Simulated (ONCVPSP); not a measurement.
# C (Z = 6): ONCV pseudisation with PBE, non-relativistic reference atom.

C (Z = 6), optimised norm-conserving Vanderbilt (ONCV), made with ONCVPSP 4.0.1 (PBE, non-relativistic). Core [He], reference 2s1 2p3. Waves: 2s: rc 0.40 bohr, ncon 4, nbas 9, qcut 17.5 1/bohr, 2 projectors, debl 0.7 Ha; 2p: rc 1.95 bohr, ncon 4, nbas 7, qcut 6.1 1/bohr, 2 projectors, debl 2 Ha. Local part: polynomial inside 0.30 bohr (lpopt 5, dvloc0 0 Ha). Core correction: none.

All-electron outer shells of the reference configuration (PBE, non-relativistic, ld1.x):

```json
{"shell": "1s", "level (eV)": "-274.22", "outermost node (bohr)": "–", "outermost maximum (bohr)": "0.17"}
{"shell": "2s", "level (eV)": "-14.19", "outermost node (bohr)": "0.38", "outermost maximum (bohr)": "1.22"}
{"shell": "2p", "level (eV)": "-5.71", "outermost node (bohr)": "–", "outermost maximum (bohr)": "1.20"}
```

Task: Does this generation succeed?

Result: No. ONCVPSP 4.0.1 stopped with "ERROR pspot: first pseudo wave function has node, program will stop": the optimised pseudo-wave of the first projector has a node, so the radial equation cannot be inverted for a potential. It happened in the s channel.

Timing: the ONCVPSP run behind this lasted 0.93 s of wall time on one thread (processor not recorded).
